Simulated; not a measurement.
Results of a calculation; reference values are marked as such.
Exchange energies: the exact (Fock) value of the Kohn-Sham orbitals and density-functional approximations, in hartree. Species: Zn+ [Ar] 3d10 4s1; C3+ [He] 2s1; Lr2+ [Rn] 5f14 7s1; Cn [Rn] 5f14 6d10 7s2; Sb [Kr] 4d10 5s2 5p3. Code: a radial shooting solver on a logarithmic mesh with Libxc functionals. Model: non-relativistic Kohn-Sham, exchange-only LDA, spin-polarised, spherical densities, point nucleus. Every spin shell is full or empty, so the densities are truly spherical. Functionals are evaluated on that one density, not self-consistently.

functional	Zn+	C3+	Lr2+	Cn	Sb
exact	-69.1895	-3.91469	-519.286	-595.045	-163.596
LDA	-65.277	-3.3936	-501.89	-575.54	-155.73
RPBE	-69.348	-3.9274	-518.24	-593.50	-163.21
PW86	-69.537	-3.9325	-517.01	-591.97	-163.27
AM05	-65.647	-3.5080	-502.70	-576.38	-156.26
SOGGA	-67.542	-3.6890	-511.03	-585.58	-159.90
EV93	-69.560	-4.0863	-516.50	-591.40	-163.08
APBE	-69.762	-3.9258	-520.47	-595.98	-164.10
revTPSS	-68.894	-3.9241	-514.86	-589.73	-162.09
r2SCAN	-69.347	-3.9089	-518.17	-593.42	-163.42

Run times: 5 timed runs behind this took 0.07 to 0.38 s of wall time each (median 0.22 s), on one thread (processor not recorded).
